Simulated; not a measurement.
Born–Oppenheimer molecular dynamics of BFH4O2 (8 atoms, charge 0, multiplicity 1). It starts at the highest image of a converged band. Of that band: The profile has 2 maxima (images 6, 9) with wells between them (image 7): this band takes more than one step, which may be the mechanism or a detour left from its start path. Neighbouring images differ by up to 1.5 eV, so the band resolves the path poorly. A vibrational analysis at the climbing image gives one clearly imaginary mode, 1508i cm⁻¹: a first-order saddle point.

Level of theory: RKS B3LYP-D4/6-31G*.

```
ensemble                      : NVE (velocity Verlet)
time step                     : 0.5 fs
steps asked                   : 200
starting velocities drawn for : 300 K
seed                          : 4454
```

Frames 5 fs apart, positions in Å, forces in eV/Å.

Velocities at 30 fs (Å/ps):

```
B -9.73 -31.81 -18.55
O 0.47 -3.17 8.92
H -0.82 24.27 10.05
O -3.59 6.44 5.84
H 1.84 -6.73 -33.97
F 7.52 3.49 2.63
H 0.68 95.72 -25.72
H 10.37 110.20 -35.29
```

```xyz
8
Properties=species:S:1:pos:R:3:forces:R:3 time_fs=30 energy_less_start_eV=-2.121 T=3033
B -0.187 -0.298 0.134 0.73 2.14 -0.04
O 0.086 -0.163 1.456 -0.06 -0.82 1.07
H -0.636 -0.124 2.099 -0.16 0.08 -0.33
O 0.898 -0.413 -0.678 -0.05 -1.08 -0.66
H 1.654 -0.863 -0.259 -0.33 0.40 0.02
F -1.346 0.131 -0.381 -0.13 -0.70 -0.08
H 0.216 2.905 -0.272 -0.10 0.07 -0.35
H 0.402 2.772 0.424 0.10 -0.07 0.36
8
Properties=species:S:1:pos:R:3:forces:R:3 time_fs=35 energy_less_start_eV=-1.346 T=2037
B -0.223 -0.426 0.067 1.65 3.74 5.00
O 0.086 -0.188 1.499 -0.62 -1.62 -1.80
H -0.654 -0.005 2.097 -0.21 -0.15 -0.36
O 0.881 -0.389 -0.660 0.78 -1.38 -2.38
H 1.663 -0.878 -0.391 0.00 0.07 0.45
F -1.313 0.144 -0.371 -1.59 -0.64 -0.90
H 0.210 3.389 -0.432 0.18 -0.06 0.52
H 0.463 3.315 0.280 -0.18 0.04 -0.52
8
Properties=species:S:1:pos:R:3:forces:R:3 time_fs=40 energy_less_start_eV=-1.346 T=2036
B -0.223 -0.472 0.099 1.84 4.48 3.50
O 0.075 -0.235 1.518 -1.13 -1.58 -1.71
H -0.708 0.081 2.005 0.13 -0.27 -0.25
O 0.873 -0.386 -0.675 0.12 -1.58 -1.61
H 1.665 -0.868 -0.422 0.14 0.01 0.41
F -1.298 0.148 -0.370 -1.10 -1.05 -0.35
H 0.212 3.869 -0.565 -0.04 0.00 -0.08
H 0.515 3.859 0.110 0.04 0.00 0.08
8
Properties=species:S:1:pos:R:3:forces:R:3 time_fs=45 energy_less_start_eV=-1.829 T=2658
B -0.184 -0.422 0.201 1.12 3.38 -2.91
O 0.050 -0.306 1.515 -0.65 -0.71 0.97
H -0.749 0.110 1.873 0.01 -0.12 0.49
O 0.869 -0.407 -0.713 -0.30 -1.68 0.63
H 1.675 -0.838 -0.367 -0.28 0.34 -0.05
F -1.296 0.140 -0.374 0.10 -1.20 0.87
H 0.216 4.349 -0.699 -0.20 -0.03 -0.36
H 0.566 4.400 -0.059 0.20 0.03 0.36
8
Properties=species:S:1:pos:R:3:forces:R:3 time_fs=50 energy_less_start_eV=-2.020 T=2905
B -0.121 -0.298 0.241 -0.39 0.97 -6.07
O 0.014 -0.387 1.527 -0.30 0.23 2.71
H -0.773 0.096 1.843 0.16 -0.37 0.68
O 0.859 -0.451 -0.743 -0.54 -0.41 1.55
H 1.665 -0.755 -0.309 0.42 -0.04 -0.11
F -1.294 0.117 -0.367 0.64 -0.38 1.25
H 0.212 4.825 -0.843 0.29 0.08 0.45
H 0.624 4.944 -0.217 -0.29 -0.08 -0.45
8
Properties=species:S:1:pos:R:3:forces:R:3 time_fs=55 energy_less_start_eV=-2.035 T=2923
B -0.068 -0.155 0.170 -1.91 -2.16 1.38
O -0.025 -0.465 1.569 0.60 1.31 -2.07
H -0.774 0.007 1.964 -0.06 -0.23 0.19
O 0.846 -0.502 -0.751 1.59 0.37 0.71
H 1.699 -0.663 -0.296 -0.26 -0.10 -0.43
F -1.285 0.090 -0.346 0.04 0.81 0.23
H 0.222 5.304 -0.964 -0.02 -0.01 -0.02
H 0.667 5.485 -0.399 0.02 0.01 0.02
8
Properties=species:S:1:pos:R:3:forces:R:3 time_fs=60 energy_less_start_eV=-1.294 T=1969
B -0.052 -0.057 0.119 -1.39 -4.31 4.10
O -0.056 -0.523 1.586 1.20 1.88 -2.87
H -0.774 -0.138 2.120 0.09 0.01 -0.52
O 0.850 -0.548 -0.749 0.79 1.19 -0.01
H 1.727 -0.602 -0.356 0.36 -0.28 0.11
F -1.276 0.072 -0.322 -1.06 1.51 -0.81
H 0.235 5.785 -1.084 -0.29 -0.15 -0.31
H 0.708 6.023 -0.580 0.29 0.15 0.31
8
Properties=species:S:1:pos:R:3:forces:R:3 time_fs=65 energy_less_start_eV=-1.294 T=1969
B -0.066 -0.054 0.152 0.02 -5.15 2.75
O -0.069 -0.554 1.561 1.63 1.60 -2.30
H -0.766 -0.277 2.173 -0.17 0.30 -0.55
O 0.869 -0.576 -0.744 -0.05 1.81 0.97
H 1.783 -0.602 -0.413 -0.31 -0.15 0.11
F -1.280 0.073 -0.307 -1.13 1.59 -0.97
H 0.239 6.260 -1.213 0.36 0.21 0.32
H 0.758 6.567 -0.754 -0.36 -0.21 -0.32
8
Properties=species:S:1:pos:R:3:forces:R:3 time_fs=70 energy_less_start_eV=-1.857 T=2692
B -0.083 -0.159 0.238 -0.35 -2.71 -3.07
O -0.059 -0.563 1.505 1.32 0.21 1.72
H -0.791 -0.353 2.095 -0.21 0.16 -0.32
O 0.886 -0.577 -0.726 -1.07 1.54 1.32
H 1.804 -0.640 -0.433 -0.13 -0.09 0.33
F -1.295 0.094 -0.303 0.44 0.89 0.01
H 0.260 6.745 -1.324 0.01 0.01 0.01
H 0.791 7.101 -0.945 -0.01 -0.01 -0.01
8
Properties=species:S:1:pos:R:3:forces:R:3 time_fs=75 energy_less_start_eV=-1.955 T=2821
B -0.108 -0.322 0.254 -0.85 1.00 -7.51
O -0.029 -0.568 1.479 0.36 -0.99 5.96
H -0.860 -0.392 1.945 0.11 -0.01 0.10
O 0.888 -0.557 -0.690 -0.77 0.53 0.42
H 1.789 -0.700 -0.379 -0.11 -0.13 0.37
F -1.306 0.125 -0.300 1.26 -0.40 0.66
H 0.286 7.234 -1.436 -0.35 -0.26 -0.20
H 0.820 7.631 -1.135 0.35 0.26 0.20
8
Properties=species:S:1:pos:R:3:forces:R:3 time_fs=80 energy_less_start_eV=-2.041 T=2931
B -0.152 -0.467 0.138 -1.36 2.37 2.60
O 0.006 -0.586 1.524 -1.12 -0.54 -1.17
H -0.906 -0.428 1.826 0.28 0.00 0.64
O 0.882 -0.528 -0.650 1.97 -0.65 -2.11
H 1.727 -0.788 -0.244 -0.47 0.00 0.05
F -1.303 0.151 -0.290 0.71 -1.19 0.00
H 0.301 7.714 -1.552 0.37 0.30 0.15
H 0.859 8.170 -1.321 -0.37 -0.30 -0.15
8
Properties=species:S:1:pos:R:3:forces:R:3 time_fs=85 energy_less_start_eV=-1.392 T=2096
B -0.221 -0.560 0.060 0.97 3.18 4.97
O 0.025 -0.614 1.558 -1.74 -0.98 -3.41
H -0.892 -0.464 1.850 0.23 0.02 0.74
O 0.900 -0.508 -0.637 0.77 -1.14 -1.60
H 1.600 -0.883 -0.085 0.24 0.04 -0.07
F -1.291 0.164 -0.280 -0.47 -1.12 -0.62
H 0.334 8.208 -1.659 0.05 0.05 0.01
H 0.879 8.694 -1.516 -0.05 -0.05 -0.01
```

Of the whole run (100 fs, mean temperature of the second half 2516 K): The conserved energy stayed within 0.22 meV per atom of its start (net change -0.032 meV per atom), so the integration is sound. The kinetic energy rose, since the run started high on the potential surface and went downhill. It ends in pieces (BFH2O2 + H2), so much of that is their flight and rotation, not heat. A run of 0.1 ps of so small a system gives no equilibrium averages. The orbitals stay closed-shell, which can raise the energy where a bond breaks towards radicals; this wasn't checked here.

The run took 7.3 min on 1 thread of Intel(R) Xeon(R) Platinum 8259CL CPU @ 2.50GHz (Skylake/Cascade Lake), with other jobs on the host, peak memory 0.14 GiB.
